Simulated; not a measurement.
The cation of C$_{2}$H$_{9}$FNOScSi, SMILES `C[N](C)[Sc]([F])[O][SiH3]` at the neutral geometry.

```yaml
crystal:
  periodic: [false, false, false]
  atoms:
    - {symbol: C, position_ang: [2.605595, 0.639671, 0.293921]}
    - {symbol: N, position_ang: [1.252457, 0.155725, 0.157824]}
    - {symbol: C, position_ang: [1.173050, -1.277857, 0.303793]}
    - {symbol: Sc, position_ang: [-0.295907, 1.319306, -0.186093]}
    - {symbol: F, position_ang: [0.024737, 3.144781, -0.341212]}
    - {symbol: O, position_ang: [-1.995515, 0.475417, -0.331291]}
    - {symbol: Si, position_ang: [-3.441827, -0.257219, -0.452457]}
    - {symbol: H, position_ang: [3.029487, 0.392561, 1.278677]}
    - {symbol: H, position_ang: [3.272897, 0.201961, -0.463458]}
    - {symbol: H, position_ang: [2.645873, 1.727500, 0.180528]}
    - {symbol: H, position_ang: [1.778657, -1.798574, -0.452978]}
    - {symbol: H, position_ang: [0.140837, -1.625139, 0.197608]}
    - {symbol: H, position_ang: [1.535288, -1.607706, 1.288978]}
    - {symbol: H, position_ang: [-3.297553, -1.731141, -0.280440]}
    - {symbol: H, position_ang: [-4.051896, -0.003008, -1.787587]}
    - {symbol: H, position_ang: [-4.376169, 0.243704, 0.594197]}
basis:
  gaussian: {orbitals: def2-TZVPP}
total_charge: 1
magnetization: {spin_polarized: true, initial_magnetization: 1}
hamiltonian: {xc: {name: B2PLYP}}
```

```sh
$ dft run in.yaml --threads 2 --pin off --events-out ev --progress --plain --max-ram 22528MiB --backend cuda --devices 0, --max-vram 18GiB
```

Shortened log:

```
Functional definition: B2PLYP
2338 factors; integrals over basis functions are off by at most 1.1e-3 eV
mean field evaluation 1: about -37000.0539 eV, gradient 8.0e1 eV
mean field evaluation 2: about -37000.2274 eV, gradient 7.9e1 eV
mean field evaluation 4: about -37020.8158 eV, gradient 2.6e1 eV
mean field evaluation 8: about -37027.3571 eV, gradient 2.3e0 eV
mean field evaluation 16: about -37027.4397 eV, gradient 1.2e-2 eV
mean field -37027.43971226 eV, -1360.7333113255 hartree, gradient 5.8e-6 eV, S^2 0.757890; 1 other end points of the search recorded, 0 dependent functions left out
15 core orbitals not correlated: weight in the atoms' cores, before any rotation towards them, 1.000 or more for the frozen orbitals, at most 0.000 for the correlated occupied ones
reference -37027.43994539 eV, -1360.7333198927 hartree; 25, 24 occupied and 347, 348 virtual orbitals, 2338 factors
second order -47.36446679 eV of doubles, -0.00000000 eV of singles
Total energy: -37040.22835142 eV, -1361.2032851462 hartree
```

Run time 9.5 s (2 threads of an AMD EPYC 7R13 on a shared host and a share of an NVIDIA H100 80 GB); peak host memory 1.9 GiB.
